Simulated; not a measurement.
All-electron atom: Pm+ in [Xe] 4f5 6s1 (the NIST ground configuration).

Method: Dirac Kohn-Sham, BP86, spin-unpolarised, spherical densities, finite nucleus; open shells are shared between the two j in proportion to 2j + 1; Fermi nuclear charge, rms radius 4.962 fm; computed with a radial shooting solver on a logarithmic mesh with Libxc functionals.

Energy parts (hartree):
| part | energy |
|---|---|
| total | -10027.8119 |
| kinetic | 10842.0768 |
| electron-nucleus | -24519.4870 |
| Hartree | 3880.6378 |
| exchange-correlation | -231.0396 |

Orbitals (lengths in bohr, moments of r in powers of bohr):
orbital     occ.  eigenvalue (hartree)      <r^4>
1s1/2          2             -1653.262  1.417e-06
2s1/2          2             -268.8642  0.0002288
2p1/2          2             -254.6434  0.0001427
2p3/2          4             -234.0470  0.0001824
3s1/2          2             -58.80658   0.009085
3p1/2          2             -52.70452   0.008351
3p3/2          4             -48.56341    0.01005
3d3/2          4             -37.94967   0.007464
3d5/2          6             -37.05235   0.007905
4s1/2          2             -11.87014     0.2293
4p1/2          2              -9.54825     0.2654
4p3/2          4              -8.64426     0.3187
4d3/2          4              -4.82474     0.4786
4d5/2          6              -4.66413     0.5081
4f5/2    2.14286              -0.31442      7.875
4f7/2    2.85714              -0.29709      8.810
5s1/2          2              -1.76409      8.112
5p1/2          2              -1.14415      14.08
5p3/2          4              -1.02351      17.70
6s1/2          1              -0.31233      448.0

The highest occupied level is 4f7/2 at -8.084 eV. For comparison, the ionisation energy in NIST's Atomic Spectra Database is 10.94 eV (semi-empirical). In exact Kohn-Sham theory the highest level is minus the ionisation energy, but local and semilocal functionals leave it too shallow, through self-interaction and a potential that decays too fast; potentials with the right tail come closer. The electron density at the nucleus is 4.929e+05 e/bohr^3.

Beside tabulated values, note that spin-unpolarised runs miss the spin-polarisation part of the exchange energy of open shells.

Timing: the run behind this took 0.25 s of wall time on one thread (processor not recorded).
